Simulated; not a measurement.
A set of 12 reactions (ligand exchange), with CCSD(T)/CBS values in kJ/mol:

| reaction | ΔE |
| --- | --- |
| `N[SiH2]O[SiH3]` + `C=N` → `C=N[SiH2]N` + `O[SiH3]` | 80.4 |
| `CN([SiH3])[AsH2]` + `O[SiH3]` → `[SiH3]O[AsH2]` + `CN[SiH3]` | -0.3 |
| `C[SiH]([AlH2])Cl` + CH₃SH → `C[S][AlH2]` + `C[SiH2]Cl` | -122.9 |
| `C[SiH](O)[O][GeH2][OH]` + `C[SeH]` → `C[Se][GeH2][OH]` + `C[SiH](O)O` | -6.0 |
| `B[SiH](C)Cl` + `C=CCN` → `BNCC=C` + `C[SiH2]Cl` | -189.1 |
| `BB(C)F` + `C[SeH]` → `C[Se]B(C)F` + BH₃ | -94.0 |
| `FC1OCN1[SiH3]` + `[OH][Mg][OH]` → `[OH][Mg][O][SiH3]` + `FC1NCO1` | -75.4 |
| `B[SiH2]N` + `N[SiH](O)S` → `N[SiH2]S[SiH](N)O` + BH₃ | -110.9 |
| `O[SiH2]N[SiH](O)Cl` + `CN[SiH2]F` → `CN([SiH2]O)[SiH2]F` + `N[SiH](O)Cl` | -1.0 |
| `N[SiH2]C(=O)[SeH]` + `N[SiH](N)F` → `N[SiH2]N[SiH](N)F` + `O=C[SeH]` | -66.8 |
| `O[Si@H](F)[Si@H](O)F` + `[SH][GeH3]` → `O[SiH](F)[S][GeH3]` + `O[SiH2]F` | -105.9 |
| `[GaH2][CH]1C[CH2][GeH2]1` + `C=N` → `C=[N][GaH2]` + `C1[CH2][GeH2][CH2]1` | -23.3 |

Gas-phase electronic energies from the program, PBE0-D4/def2-TZVP geometries. CBS: MP2 limit from def2 TZ/QZ plus the TZ coupled-cluster correction, frozen cores. This one scheme is used for every species. DFT in def2-TZVPP. For As, Ga, Ge, Mg, Se outer-core shells are correlated without core-valence functions, which leaves a few kJ/mol of doubt a bond. Scalar relativity is left out up to krypton. Each species was taken in one conformer, which may not be the lowest.

**Question.** Give the mean, mean absolute and largest difference (level minus CCSD(T)/CBS, kJ/mol) for: r2SCAN-D4, PBE0-D4, ωB97X-V, ωB97M-V, B2PLYP, r2SCAN, PBE0, MP2/def2-TZVPP, CCSD/def2-TZVPP, HF/def2-QZVPP, MP2/def2-QZVPP, HF/CBS(def2), MP2/CBS(def2), CCSD/CBS(def2). (An estimate is asked.)

**Answer.** The calculation gave: 
| level | mean | mean absolute | largest |
| --- | --- | --- | --- |
| r2SCAN-D4 | -1.1 | 3.4 | -14.0 |
| PBE0-D4 | 1.5 | 4.9 | 10.5 |
| ωB97X-V | 1.3 | 4.5 | -8.4 |
| ωB97M-V | -1.2 | 3.2 | -6.1 |
| B2PLYP | -1.4 | 4.2 | -14.9 |
| r2SCAN | -1.1 | 4.2 | -15.4 |
| PBE0 | 1.6 | 7.0 | 12.9 |
| MP2/def2-TZVPP | -4.2 | 5.5 | -11.3 |
| CCSD/def2-TZVPP | 0.9 | 3.5 | 7.5 |
| HF/def2-QZVPP | -1.2 | 10.8 | -21.4 |
| MP2/def2-QZVPP | -4.4 | 5.5 | -12.5 |
| HF/CBS(def2) | -1.2 | 10.9 | -21.6 |
| MP2/CBS(def2) | -4.5 | 6.1 | -13.7 |
| CCSD/CBS(def2) | 0.6 | 2.0 | 5.1 |

The largest T1 diagnostic in the set is 0.017, for `C=[N][GaH2]` (customary mark 0.02).

CCSD(T)/CBS is a level of theory with its own doubt, and the functionals carry their triple-zeta basis error, so these figures describe this set and don't rank the functionals.

Wall-clock times of runs on species here (4 to 14 atoms): PBE0-D4/def2-TZVPP single point (43 runs), 0.35 to 15 s each on 2 to 4 threads, plus one NVIDIA H100 GPU for 6 of the runs; wB97X-V/def2-TZVPP single point (43 runs), 0.9 to 18 s each on 2 to 4 threads, plus one NVIDIA H100 GPU for 6 of the runs; MP2/def2-QZVPP single point (39 runs), 3.5 to 51 s each on 2 to 4 threads, plus one NVIDIA H100 GPU for 6 of the runs; PBE0-D4/def2-TZVP vibrational analysis (34 runs), 3.5 s to 5.4 min each on 2 to 4 threads, plus one NVIDIA H100 GPU for 2 of the runs. They ran on various AMD EPYC, Arm Neoverse and Intel Xeon processors (where recorded). Some hosts and some GPUs were shared with other jobs. The program was a development build.
